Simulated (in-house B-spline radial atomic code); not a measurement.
## The thorium ion Th⁴⁺: [Xe] 4f14 5d10 6s2 6p6

Level of theory: Dirac-Kohn-Sham BLYP, spherical fractional occupations, Fermi nucleus of rms radius 5.7848 fm; calculated with a radial B-spline atomic code at the basis-set limit.

Effective charges: Z_r = [3n² - l(l+1)]/(2<r>) from the radius, Z_e = n√(-2ε) from the energy, and Slater's rules. Values are occupation-weighted means over j. An effective charge above Z reflects the relativistic contraction of the inner shells.

```csv
shell,electrons,ε (eV),<r> (bohr),Z_r,Z_e,Slater
1s,2,-109710,0.01411,106.33,89.80,89.70
2s,2,-20350,0.05847,102.61,77.35,85.85
2p,6,-17340,0.05409,92.44,71.40,85.85
3s,2,-5124.2,0.1521,88.74,58.22,78.75
3p,6,-4268.1,0.155,80.65,53.13,78.75
3d,10,-3372.3,0.1422,73.84,47.23,68.85
4s,2,-1312.4,0.3317,72.36,39.29,62.25
4p,6,-1028.1,0.3543,64.91,34.77,62.25
4d,10,-697.2,0.3709,56.62,28.63,50.85
4f,14,-360.82,0.3708,48.55,20.60,39.45
5s,2,-314.54,0.698,53.72,24.04,32.35
5p,6,-226.54,0.781,46.73,20.40,32.35
5d,10,-123.19,0.9295,37.12,15.05,18.85
6s,2,-77.793,1.52,35.54,14.35,12.25
6p,6,-55.349,1.806,29.35,12.10,12.25
```

The least bound orbital is 6p3/2 at -52.54 eV, and it is also the most diffuse (<r> = 1.869 bohr).

Spin-orbit splittings of the orbital energies (j = l + 1/2 above j = l - 1/2 when positive): 2p 3433 eV, 3p 786.3 eV, 3d 161.4 eV, 4p 202.7 eV, 4d 37.5 eV, 4f 9.56 eV, 5p 46.54 eV, 5d 6.86 eV, 6p 8.422 eV.

For the 1s electron the small component carries 12.1 % of the norm, the zero-frequency Breit interaction raises the level by 473.4 eV, self-energy by 320.7 eV, and vacuum polarisation lowers it by 77.43 eV.

Time and hardware: the run behind this took 3.7 s on one thread (processor not recorded).
